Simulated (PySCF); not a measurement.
Al2(mu-F)2(Me)4 (C₄H₁₂Al₂F₂), SMILES [F][Al]([CH3])[CH3].[Al]([CH3])([F])[CH3] (of the two monomers; the molecule is their bridged dimer), neutral, multiplicity 1. Atoms are numbered in the order given.

```xyz
20

Al     0.0000     0.0000     1.4207
Al     0.0000     0.0000    -1.4207
F     -1.1879     0.0000     0.0000
C      0.0000     1.7520     2.2629
H      0.8852     1.8934     2.9053
H      0.0000     2.5655     1.5194
H     -0.8852     1.8934     2.9053
C      0.0000    -1.7520     2.2629
H      0.8852    -1.8934     2.9053
H     -0.8852    -1.8934     2.9053
H      0.0000    -2.5655     1.5194
F      1.1879     0.0000     0.0000
C      0.0000     1.7520    -2.2629
H      0.8852     1.8934    -2.9053
H     -0.8852     1.8934    -2.9053
H      0.0000     2.5655    -1.5194
C      0.0000    -1.7520    -2.2629
H      0.8852    -1.8934    -2.9053
H      0.0000    -2.5655    -1.5194
H     -0.8852    -1.8934    -2.9053
```
Charge 0, spin multiplicity 1.

The structure is a stationary point at PBE0-D3(BJ)/def2-SVP. The isomer is the one that the SMILES or the coordinates give; other isomers of the formula were not compared.

All values below come from HF/pcSseg-1 run with PySCF.

GIAO shieldings, no solvent; atoms alike by connectivity are averaged. δ = σ(ref) − σ: ¹⁹F against CFCl3 (σ = 238.5 ppm); ¹³C against TMS (σ = 192.6 ppm); ¹H against TMS (σ = 31.99 ppm), references at their B3LYP-D3(BJ)/def2-TZVP geometries, non-relativistic.

Estimate the chemical shifts. (An estimate is asked for; the answer gives what the named calculation found.)


```tsv
nucleus	atoms	count	δ (ppm)
¹⁹F	F3, F12	2	-138.1
¹³C	C4, C8, C13, C17	4	-10.6
¹H	H5, H6, H7, H9, H10, H11, H14, H15, H16, H18, H19, H20	12	-0.15
```
